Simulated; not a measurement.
A CCSD(T) single point on C2H10Si2, SMILES `[SiH3]CC[SiH3]`.

```yaml
crystal:
  periodic: [false, false, false]
  atoms:
    - {symbol: Si, position_ang: [-0.350977, 1.863006, 0.296265]}
    - {symbol: C, position_ang: [0.306246, 0.277921, 1.066020]}
    - {symbol: C, position_ang: [-0.219880, -1.026846, 0.456327]}
    - {symbol: Si, position_ang: [0.289462, -1.361720, -1.322724]}
    - {symbol: H, position_ang: [0.171254, 2.060972, -1.082226]}
    - {symbol: H, position_ang: [0.058937, 3.029637, 1.123884]}
    - {symbol: H, position_ang: [-1.838062, 1.820894, 0.230436]}
    - {symbol: H, position_ang: [1.400611, 0.310678, 1.015185]}
    - {symbol: H, position_ang: [0.057775, 0.319360, 2.133030]}
    - {symbol: H, position_ang: [-1.314597, -1.056412, 0.501240]}
    - {symbol: H, position_ang: [0.124283, -1.882591, 1.048980]}
    - {symbol: H, position_ang: [-0.104089, -2.744840, -1.704930]}
    - {symbol: H, position_ang: [1.765457, -1.226327, -1.466291]}
    - {symbol: H, position_ang: [-0.359619, -0.412931, -2.266496]}
basis:
  gaussian: {orbitals: def2-TZVPP}
correlation: {method: ccsd_t}
output: {orbitals: {seedname: orbitals}}
```

```sh
$ dft run in.yaml --threads 2 --pin off --events-out ev --progress --plain --max-ram 32768MiB --backend cuda --devices 0, --max-vram 18GiB
```

Output of the program, abridged:

```
Functional definition: HF
1610 factors; integrals over basis functions are off by at most 1.1e-3 eV
mean field evaluation 1: about -17941.4157 eV, gradient 3.2e1 eV
mean field evaluation 2: about -17941.6330 eV, gradient 3.2e1 eV
mean field evaluation 4: about -17944.9406 eV, gradient 4.1e0 eV
mean field evaluation 8: about -17945.0039 eV, gradient 9.6e-2 eV
mean field -17945.00395017 eV, -659.4667316082 hartree, gradient 1.5e-6 eV, S^2 0.000000; 0 other end points of the search recorded, 0 dependent functions left out
12 core orbitals not correlated: weight in the atoms' cores, before any rotation towards them, 1.000 or more for the frozen orbitals, at most 0.000 for the correlated occupied ones
reference -17945.00395017 eV, -659.4667316082 hartree; 13, 13 occupied and 261, 261 virtual orbitals, 1610 factors
second order -16.77911455 eV of doubles, -0.00000000 eV of singles
cycle   1  -18.00617304 eV  change    -1.2e0 eV  update   9.2e-2
cycle   2  -18.56699525 eV  change   -5.6e-1 eV  update   2.8e-2
cycle   3  -18.61988407 eV  change   -5.3e-2 eV  update   9.3e-3
cycle   4  -18.61517695 eV  change    4.7e-3 eV  update   2.8e-3
cycle   5  -18.61475066 eV  change    4.3e-4 eV  update   8.7e-4
cycle   6  -18.61453571 eV  change    2.1e-4 eV  update   2.6e-4
cycle   7  -18.61451135 eV  change    2.4e-5 eV  update   7.4e-5
cycle   8  -18.61453290 eV  change   -2.2e-5 eV  update   2.5e-5
perturbative correction -0.66972452 eV, -0.0246119223 hartree
Total energy: -17964.28820759 eV, -660.1754149971 hartree
```

It took 5.5 s on 2 threads of an AMD EPYC 7R13 on a shared host and a share of an NVIDIA H100 80 GB, with 0.81 GiB of host memory at the peak.

MP2 recovers 87.0 % of the CCSD(T) correlation energy and the triples give 3.5 %; T1 = 0.0106.
